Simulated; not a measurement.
`CC(Br)BS` + PH₃ → `PBS` + `CCBr`  (ligand exchange at a B–C bond)

Calculated with an electronic-structure code (gas phase, PBE0-D4/def2-TZVP geometries, no zero-point term in ΔE). CBS: MP2 limit from def2 TZ/QZ plus the TZ coupled-cluster correction, frozen cores. This one scheme is used for every species. Functionals use def2-TZVPP. B3LYP here is the variant with VWN-RPA as its local correlation; programs differ in this. For Br outer-core shells are correlated without core-valence functions, which leaves a few kJ/mol of doubt a bond. Scalar relativity is left out up to krypton. Each species was taken in one conformer, which may not be the lowest.

| level | ΔE (kJ/mol) | difference from CCSD(T)/CBS |
| --- | --- | --- |
| B3LYP-D4 | -14.9 | -1.0 |
| ωB97M-V | -12.5 | 1.4 |
| r2SCAN | -20.6 | -6.7 |
| HF/def2-TZVPP | -23.4 | -9.5 |
| MP2/def2-TZVPP | -10.5 | 3.4 |
| SCS-MP2/def2-TZVPP | -11.8 | 2.1 |
| CCSD/def2-TZVPP | -12.9 | 1.0 |
| CCSD(T)/def2-TZVPP | -11.4 | 2.5 |
| HF/def2-QZVPP | -23.8 | -9.9 |
| MP2/def2-QZVPP | -12.1 | 1.8 |
| CCSD(T)/CBS | -13.9 | 0 |

Largest T1 diagnostic among the species: 0.016.

In def2-TZVPP, CCSD(T) changes the Hartree–Fock value by +12.0 kJ/mol (the triples alone add +1.5 kJ/mol) and MP2 changes it by +12.9 kJ/mol. The D4 term adds +7.7 kJ/mol with B3LYP and +4.5 kJ/mol with PBE0; it sums over pairs of atoms, weighted by their polarisabilities, and B3LYP, whose exchange is more repulsive, gets the larger term.

CCSD(T)/CBS has its own doubt, a few kJ/mol and more with outer-core shells, so smaller differences from it don't rank the levels.

Wall times of runs on species here (4 to 11 atoms): PBE0-D4/def2-TZVPP single point (4 runs), 0.65 to 4.6 s each on 2 to 4 threads; CCSD(T)/def2-QZVPP single point, 10 s on 2 threads; PBE0-D4/def2-TZVP relaxation (4 runs), 2.5 to 50 s each on 2 to 4 threads; PBE0-D4/def2-TZVP vibrational analysis (3 runs), 8.5 s to 2 min each on 2 threads. They ran on Intel Xeon 6975P-C or Intel Xeon at 2.5 GHz (where recorded). Some hosts were shared with other jobs. The program was a development build.
